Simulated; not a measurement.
Species: Mg X. Configuration: [He] 3s1 (not the ground configuration). Method: scalar-relativistic Kohn-Sham, LDA (Slater exchange, Perdew-Wang correlation), spin-polarised, spherical densities, finite nucleus; open shells are filled with parallel spins first; Fermi nuclear charge, rms radius 3.057 fm; computed with a radial shooting solver on a logarithmic mesh with Libxc functionals.

Unscreened Slater integrals over Kohn-Sham orbitals (cm^-1). They are taken over the spin-up orbitals. Empty in this configuration: 2s.

\begin{tabular}{lr}
integral & value \\ \hline
F0(3s,3s) & 153670 \\
F0(3s,1s) & 230210 \\
G0(3s,1s) & 12463 \\
F0(3s,2s) & 195440 \\
G0(3s,2s) & 17329 \\
F0(1s,1s) & 1592600 \\
F0(1s,2s) & 503130 \\
G0(1s,2s) & 49894 \\
F0(2s,2s) & 359120 \\
\end{tabular}

Timing: the calculation behind this needed 0.05 s of wall time on one thread (processor not recorded).
